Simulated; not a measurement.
Te, 52 electrons, occupied as [Kr] 4d10 5s2 5p4.

Method: scalar-relativistic Kohn-Sham, PW91, spin-polarised, spherical densities, point nucleus; open shells are filled with parallel spins first (spin-orbit coupling, left out, can overturn this in heavy ions); computed with a radial shooting solver on a logarithmic mesh with Libxc functionals.

Energy parts (eV):
total: -184914.059
kinetic: 193746.094
electron-nucleus: -447293.981
Hartree: 73437.092
exchange-correlation: -4803.264

Orbitals (lengths in bohr, moments of r in powers of bohr; r(max) is where P^2 peaks):
| orbital | occ. | eigenvalue (eV) | r(max) |
|---|---|---|---|
| 1s up | 1 | -31632.95 | 0.01794 |
| 1s down | 1 | -31632.89 | 0.01794 |
| 2s up | 1 | -4850.917 | 0.1013 |
| 2s down | 1 | -4850.896 | 0.1013 |
| 2p up | 3 | -4354.893 | 0.08122 |
| 2p down | 3 | -4354.852 | 0.08122 |
| 3s up | 1 | -965.2481 | 0.2926 |
| 3s down | 1 | -965.2041 | 0.2926 |
| 3p up | 3 | -804.0202 | 0.2862 |
| 3p down | 3 | -803.9703 | 0.2862 |
| 3d up | 5 | -560.1634 | 0.2378 |
| 3d down | 5 | -560.1163 | 0.2378 |
| 4s up | 1 | -164.3594 | 0.7009 |
| 4s down | 1 | -164.2533 | 0.7010 |
| 4p up | 3 | -114.3934 | 0.7378 |
| 4p down | 3 | -114.2815 | 0.7379 |
| 4d up | 5 | -41.6928 | 0.8108 |
| 4d down | 5 | -41.4965 | 0.8106 |
| 5s up | 1 | -15.6667 | 1.799 |
| 5s down | 1 | -14.4643 | 1.783 |
| 5p up | 3 | -6.5051 | 2.170 |
| 5p down | 1 | -5.2623 | 2.163 |

The highest occupied level is 5p down at -5.262 eV. Spin moment in Bohr magnetons: 2. Summed over all electrons, <r^2> = 61.88 bohr^2, which gives a Langevin (diamagnetic) susceptibility term of -49 x 10^-6 cm^3/mol. For comparison, the ionisation energy in NIST's Atomic Spectra Database is 9.010 eV (measured). In exact Kohn-Sham theory the highest level is minus the ionisation energy, but local and semilocal functionals leave it too shallow, through self-interaction and a potential that decays too fast; potentials with the right tail come closer.

The calculation behind this took 0.25 s on one thread (processor not recorded).
